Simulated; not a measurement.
Reactions of `[SiH3]C1O[SiH2]1`.

Program: an electronic-structure code. Geometries: PBE0-D4/def2-TZVP. ΔE: electronic, gas phase. CCSD(T)/CBS is the MP2 limit (def2-TZVPP, def2-QZVPP) plus CCSD(T) − MP2 in def2-TZVPP, frozen cores. This one scheme is used for every species, atoms too. DFT in def2-TZVPP. Open shells (•) are unrestricted, without spin–orbit coupling. Spin–orbit coupling would lower the free atoms: a little for C, O, Si. One conformer a species, not always the lowest. Close contacts that the SMILES don't draw, and that count in the energies: H···Si 1.63 Å in `O[SiH]1C[SiH2]1`.

```csv
reaction,CCSD(T)/CBS(def2) (kJ/mol)
`[SiH3]C1O[SiH2]1` → C• + 6 H• + O• + 2 Si•,3340
`[SiH3]C1O[SiH2]1` + NH₃ → `NC1O[SiH2]1` + SiH₄,45
`[SiH3]C1O[SiH2]1` + `CO[Si](F)(Cl)Cl` → `F[Si@@H]1O[C@H]1[SiH3]` + `CO[SiH](Cl)Cl`,?
`[SiH3]C1O[SiH2]1` + H₂S → `SC1O[SiH2]1` + SiH₄,36
`[SiH3]C1O[SiH2]1` → `C1[SiH2]O[SiH2]1`,-295
`[SiH3]C1O[SiH2]1` → `C1O[SiH2][SiH2]1`,-64
`[SiH3]C1O[SiH2]1` → `O[SiH]1C[SiH2]1`,?
```

**Question.** Fill in the missing values. (Best estimate.)

**Answer.** Computed: `[SiH3]C1O[SiH2]1` + `CO[Si](F)(Cl)Cl` → `F[Si@@H]1O[C@H]1[SiH3]` + `CO[SiH](Cl)Cl`: -1.1 kJ/mol; `[SiH3]C1O[SiH2]1` → `O[SiH]1C[SiH2]1`: -78.8 kJ/mol.

Largest T1 diagnostic: 0.015, for `SC1O[SiH2]1`.

Wall-clock times of runs on species here (3 to 10 atoms): PBE0-D4/def2-TZVPP single point (12 runs), 0.25 to 7 s each; PBE0-D4/def2-TZVP vibrational analysis (12 runs), 2.9 s to 3.1 min each. They ran on 2 to 4 threads of various AMD EPYC and Arm Neoverse processors (where recorded). Some hosts were shared, so the times are rough. The program was a development build.
